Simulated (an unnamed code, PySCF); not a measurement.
C2H4FNSi, SMILES N1[C@H]([SiH2]C=1)F. Atoms are numbered in the order given.

```xyz
9

F     -0.9705    -1.6535    -0.1572
C     -0.5900    -0.4772     0.4381
N     -1.0896     0.7026    -0.3047
C     -0.0290     1.4318    -0.4500
Si     1.2190     0.1671     0.1871
H     -1.0098    -0.4585     1.4591
H     -0.0923     2.4338    -0.8962
H      2.1425     0.4569     1.3224
H      1.9692    -0.5362    -0.8861
```

Geometry: TPSSh-D3(BJ)/def2-SVP. The structure was generated by enumeration; whether it is a known compound was not checked.

Vertical ionisation energy (IE) and electron affinity (EA) in eV. Rows of orbital energies are one-electron estimates. Where ΔSCF, EOM or ADC give a negative EA the extra electron is unbound and the value depends on the basis.

| level | IE | EA |
|---|---|---|
| −ε(HOMO), −ε(LUMO), HF/def2-TZVP (PySCF) | … | … |
| −ε(HOMO), −ε(LUMO), PBE/def2-TZVP (PySCF) | 5.95 | 2.42 |
| ΔSCF, CAM-B3LYP/def2-SVPD (unnamed code), final states of multiplicity 2 and 2 | 9.60 | -0.57 |
| ΔSCF, PBE/def2-SVPD (unnamed code), final states of multiplicity 2 and 2 | 9.25 | -0.48 |

Complete the blanks. (An estimate is asked for; the answer gives what the named calculation found.)


- −ε(HOMO), −ε(LUMO), HF/def2-TZVP (PySCF), IE: 10.66
- −ε(HOMO), −ε(LUMO), HF/def2-TZVP (PySCF), EA: -2.38

What vertical singlet–triplet gap does ΔSCF give with CAM-B3LYP/def2-SVPD (unnamed code) and with PBE/def2-SVPD (unnamed code)? (The exact figures need the calculation; the answer reports its results.)

3.37 and 3.25 eV (triplet above singlet where positive).
